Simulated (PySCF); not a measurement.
An unknown gives this computed stick spectrum. Method used: TDDFT CAM-B3LYP/def2-SVPD, vertical, gas phase, core orbitals frozen in the response in PySCF. Geometries: GFN2-xTB, one conformer each.

```tsv
state	λ (nm)	f
S1	322.5	0.0009
S2	203.7	0.031
S3	195.0	0.017
S4	189.2	0.022
S5	179.6	0.103
S6	172.4	0.0066
S7	169.9	0.013
S8	167.7	0.166
```

Triplets computed (Tamm–Dancoff): 3.52, 4.47, 5.19 eV.

Question: Which structure fits? All have the formula C6H10OSi.
A. `C=CCC(=C=O)[SiH2]C`
B. `CO[Si]1(C)C=CC=C1`
C. `CCc1coc([SiH3])c1`

Answer: A. Its S1, at 3.84 eV, is the lowest among the candidates; the nearest of the others has S1 at 4.17 eV. S1 is HOMO→LUMO (93%). Löwdin shares by element: HOMO carbon 60% or more, oxygen 21% (atoms not listed hold the other 19%); LUMO carbon 44% or more, oxygen 27%, silicon 8% (atoms not listed hold the other 21%). At the same level the other candidates give, for their lowest levels:
- `CO[Si]1(C)C=CC=C1`: 297 nm (f 0.044); 248 nm (f 0.001); 214 nm (f 0.018); 190 nm (f 0.000); 182 nm (f 0.001); T1 2.49 eV; HOMO -7.87, LUMO -0.49 eV
- `CCc1coc([SiH3])c1`: 214 nm (f 0.279); 197 nm (f 0.003); 186 nm (f 0.002); 181 nm (f 0.050); 176 nm (f 0.003); T1 3.79 eV; HOMO -7.77, LUMO 0.88 eV

Shape of the structure used: `[CH2:1]=[CH:2][CH2:3][C:4](=[C:5]=[O:6])[SiH2:7][CH3:8]`: C1–C2–C3–C4 119°, C2–C3–C4–C5 103°, C3–C4–Si7–C8 80°.

Cost: 3 timed runs behind this (TDDFT CAM-B3LYP/def2-SVPD; inputs of 18 atoms) needed 79 s to 2.1 min of wall time each, on one thread of various AMD EPYC and Arm Neoverse processors. The hosts were shared, so the times are rough.
